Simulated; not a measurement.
Reactions of CH$_{7}$BSi, SMILES `BC[SiH3]`.

Calculated with an electronic-structure code (gas phase, PBE0-D4/def2-TZVP geometries, no zero-point term in ΔE). CCSD(T)/CBS adds triple-zeta CCSD(T) − MP2 to the extrapolated MP2 energy (def2 sets, frozen cores). This one scheme is used for every species. For Br outer-core shells are correlated without core-valence functions, which leaves a few kJ/mol of doubt a bond. Scalar relativity is left out up to krypton. One conformer a species, not always the lowest. Close contacts that the SMILES don't draw, and that count in the energies: O···B 1.65 Å in `BC(O)OC`; Br···B 2.32 Å in `BCBr`.

(1) Order these by ΔE at CCSD(T)/CBS, lowest first. (Estimate.)
A. `BC[SiH3]` + `CC(S)N[SiH3]` → `[SiH3]CBS` + `CCN[SiH3]`
B. `BC[SiH3]` + `B[SiH2]CBr` → `B[SiH2]C[SiH3]` + `BCBr`
C. `BC[SiH3]` + `COC(N)O` → `BC(O)OC` + `NC[SiH3]`
D. `BC[SiH3]` + CH₃SH → `BSC` + `C[SiH3]`
E. `BC[SiH3]` + `F[SiH]([SiH3])Cl` → `F[Si]([SiH3])([SiH3])Cl` + `BC`
F. `BC[SiH3]` + `NC([SiH3])S` → `NC([SiH3])S[SiH3]` + `BC`
G. `BC[SiH3]` + `[OH][AlH2]` → `[AlH2][O]C[SiH3]` + BH₃
H. `BC[SiH3]` + `C=CNC` → `BN(C)C=C` + `C[SiH3]`

Largest T1 diagnostic: 0.014, for `BSC`.

Results:

(1) H (-144.0 kJ/mol), A (-129.5 kJ/mol), D (-89.0 kJ/mol), F (-44.8 kJ/mol), B (-9.2 kJ/mol), E (+15.5 kJ/mol), C (+92.1 kJ/mol), G (+144.7 kJ/mol).

Wall-clock times of runs on species here: PBE0-D4/def2-TZVP vibrational analysis (17 runs), 3.5 s to 5 min each. They ran on 2 to 4 threads of various AMD EPYC, Arm Neoverse and Intel Xeon processors (where recorded). Some shared hosts; development build.
